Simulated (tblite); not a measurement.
A geometry optimisation, step by step.

Compound: C3HCl3F3 (doublet state).
SMILES with atom numbers: `[F:1][C:2]([CH:3]([F:4])[F:5])[C:6]([Cl:7])([Cl:8])[Cl:9]` (hydrogens: H10 on C3)

Computed with GFN2-xTB (tblite), gas phase: L-BFGS steps from a force-field or distance-geometry start until the largest atomic force falls under 0.01 eV/Å. 7 of its 107 geometries are shown.

Step 0: E = -943.6058 eV, largest atomic force 2.508 eV/Å
```
atom  x, y, z in Å  |  force x, y, z in eV/Å
F1     -0.293   -0.098   -1.794   -0.375   0.519   0.588
C2     -0.217    0.365   -0.514    0.996  -0.623  -0.460
C3     -1.218   -0.281    0.355   -2.490   0.035   0.298
F4     -2.507    0.021   -0.148    1.273  -0.350   0.636
F5     -1.251    0.094    1.667    0.241  -0.306  -1.273
C6      1.195    0.340   -0.075    0.471   0.951   0.131
Cl7     2.141    1.410   -1.172   -0.024  -0.182   0.035
Cl8     1.498    0.880    1.589   -0.222   0.043  -0.125
Cl9     1.802   -1.330   -0.204    0.213  -0.407  -0.118
H10    -1.142   -1.397    0.274   -0.083   0.319   0.288
```

Step 18: E = -943.8945 eV, largest atomic force 0.088 eV/Å
```
atom  x, y, z in Å  |  force x, y, z in eV/Å
F1     -0.401    0.159   -1.800    0.007   0.018   0.031
C2     -0.160    0.232   -0.487    0.036  -0.005   0.041
C3     -1.280   -0.338    0.345    0.072   0.018  -0.019
F4     -2.465    0.039   -0.172   -0.034  -0.017   0.004
F5     -1.248    0.095    1.618   -0.026  -0.002  -0.011
C6      1.238    0.339   -0.088   -0.014   0.057  -0.001
Cl7     2.150    1.360   -1.216   -0.044  -0.069   0.032
Cl8     1.444    0.928    1.562    0.017  -0.004  -0.055
Cl9     1.995   -1.362   -0.157   -0.006   0.007   0.003
H10    -1.265   -1.448    0.373   -0.007  -0.004  -0.026
```

Step 35: E = -943.8988 eV, largest atomic force 0.054 eV/Å
```
atom  x, y, z in Å  |  force x, y, z in eV/Å
F1     -0.423    0.264   -1.778   -0.022   0.006  -0.040
C2     -0.162    0.256   -0.469    0.012   0.016   0.021
C3     -1.274   -0.357    0.341    0.014   0.011  -0.007
F4     -2.459    0.006   -0.186   -0.038  -0.004   0.012
F5     -1.270    0.049    1.623    0.047   0.026  -0.005
C6      1.240    0.348   -0.089    0.020  -0.017   0.030
Cl7     2.166    1.300   -1.257   -0.023  -0.044   0.016
Cl8     1.479    0.985    1.538   -0.035   0.001   0.005
Cl9     1.954   -1.380   -0.095   -0.007   0.019  -0.004
H10    -1.242   -1.466    0.348    0.031  -0.015  -0.027
```

Step 53: E = -943.9045 eV, largest atomic force 0.013 eV/Å
```
atom  x, y, z in Å  |  force x, y, z in eV/Å
F1     -0.469    0.442   -1.768    0.002  -0.005   0.009
C2     -0.176    0.306   -0.474    0.000   0.005  -0.003
C3     -1.253   -0.381    0.324   -0.003  -0.003  -0.003
F4     -2.466   -0.058   -0.160    0.000   0.013   0.000
F5     -1.231   -0.016    1.620    0.004  -0.006  -0.001
C6      1.230    0.343   -0.094    0.003   0.006   0.002
Cl7     2.211    1.182   -1.295   -0.005  -0.009   0.003
Cl8     1.468    1.074    1.506   -0.002   0.000  -0.007
Cl9     1.858   -1.401    0.025    0.001   0.007   0.001
H10    -1.164   -1.487    0.292    0.000  -0.009   0.000
```

Step 71: E = -943.9064 eV, largest atomic force 0.972 eV/Å
```
atom  x, y, z in Å  |  force x, y, z in eV/Å
F1     -0.444    0.392   -1.802   -0.017  -0.027  -0.102
C2     -0.147    0.217   -0.515   -0.193  -0.049   0.295
C3     -1.244   -0.441    0.277   -0.276  -0.165   0.268
F4     -2.404    0.297    0.217    0.659  -0.361   0.136
F5     -0.915   -0.578    1.595   -0.272   0.091  -0.929
C6      1.235    0.381   -0.082   -0.199  -0.064   0.132
Cl7     2.240    1.022   -1.367    0.082   0.051   0.046
Cl8     1.304    1.442    1.380    0.071  -0.124  -0.180
Cl9     1.883   -1.267    0.416    0.038   0.125   0.013
H10    -1.500   -1.460   -0.141    0.106   0.522   0.321
```

Step 88: E = -943.9989 eV, largest atomic force 0.147 eV/Å
```
atom  x, y, z in Å  |  force x, y, z in eV/Å
F1     -0.251   -0.275   -1.846    0.042   0.000  -0.079
C2     -0.121    0.036   -0.554    0.019   0.011   0.145
C3     -1.295   -0.373    0.282   -0.039   0.008   0.018
F4     -2.158    0.660    0.502    0.131  -0.041  -0.031
F5     -0.928   -0.809    1.503    0.015  -0.014  -0.086
C6      1.202    0.421   -0.081    0.005  -0.050   0.048
Cl7     2.133    1.270   -1.325   -0.077   0.044   0.007
Cl8     1.132    1.365    1.411   -0.066   0.038  -0.081
Cl9     2.161   -1.120    0.316   -0.046  -0.058  -0.005
H10    -1.865   -1.171   -0.232    0.017   0.064   0.064
```

Step 106: E = -944.0251 eV, largest atomic force 0.009 eV/Å
```
atom  x, y, z in Å  |  force x, y, z in eV/Å
F1     -0.162   -0.506   -1.820    0.001  -0.001   0.000
C2     -0.097   -0.062   -0.561   -0.001   0.003  -0.006
C3     -1.301   -0.352    0.272    0.001  -0.009   0.002
F4     -1.919    0.785    0.679   -0.002  -0.002   0.000
F5     -0.977   -1.019    1.405   -0.001   0.001   0.002
C6      1.189    0.421   -0.081    0.000   0.003  -0.001
Cl7     2.056    1.320   -1.345    0.002   0.001  -0.004
Cl8     1.015    1.411    1.367    0.001   0.002   0.005
Cl9     2.234   -1.039    0.356    0.002  -0.003   0.002
H10    -2.030   -0.953   -0.295   -0.003   0.006   0.000
```

**Question.** Summarise the path.

**Answer.** The energy falls by 0.4194 eV from step 0 to step 106; nine tenths of that is first reached at step 87. It rises by more than 0.2 meV at steps 66, 67, 71, 77, 80, 83, 89 and 92. The largest force goes from 2.508 to 0.009 eV/Å. Among the bonds C6–Cl9 changes most, from 1.781 to 1.848 Å; the atoms move by 0.767 Å rms after alignment.

**Question.** Follow the three bonds and two angles with the largest change from start to end.

**Answer.** 
```tsv
step	E above end (eV)	largest force (eV/Å)	C6–Cl9 (Å)	C3–F4 (Å)	F1–C2 (Å)	F1–C2–C6 (°)	C3–C2–C6 (°)
0	0.4194	2.508	1.781	1.416	1.364	109.0	117.8
5	0.1976	0.306	1.877	1.349	1.342	113.7	124.1
9	0.1496	0.247	1.908	1.349	1.337	115.6	125.0
14	0.1348	0.119	1.861	1.350	1.336	116.1	126.0
18	0.1306	0.088	1.862	1.347	1.336	116.5	126.1
23	0.1294	0.036	1.870	1.349	1.335	116.6	126.5
28	0.1284	0.032	1.865	1.348	1.336	116.1	126.6
32	0.1275	0.055	1.866	1.348	1.336	116.2	126.6
37	0.1253	0.072	1.869	1.347	1.335	116.5	126.3
41	0.1221	0.093	1.860	1.347	1.336	117.6	124.7
46	0.1207	0.017	1.857	1.345	1.333	117.6	124.4
51	0.1206	0.012	1.857	1.345	1.333	117.5	124.3
55	0.1205	0.021	1.857	1.345	1.334	117.5	124.3
60	0.1201	0.047	1.856	1.346	1.333	117.6	124.2
65	0.1120	0.173	1.837	1.353	1.334	118.5	125.1
69	0.1057	0.188	1.833	1.353	1.331	118.4	125.5
74	0.0921	0.675	1.846	1.376	1.347	118.2	125.8
78	0.0747	0.148	1.851	1.360	1.338	118.0	125.9
83	0.0620	0.770	1.872	1.380	1.345	117.8	127.0
88	0.0262	0.147	1.858	1.363	1.335	117.6	127.1
92	0.0201	0.714	1.850	1.379	1.344	117.9	125.5
97	0.0015	0.040	1.851	1.359	1.336	117.8	125.9
101	0.0004	0.032	1.850	1.358	1.336	117.7	126.2
106	0.0000	0.009	1.848	1.357	1.336	117.7	126.4
```

What follows is the cost of the whole relaxation. On an Arm Neoverse V2 with one thread, shared host, this took 0.78 s of wall time.
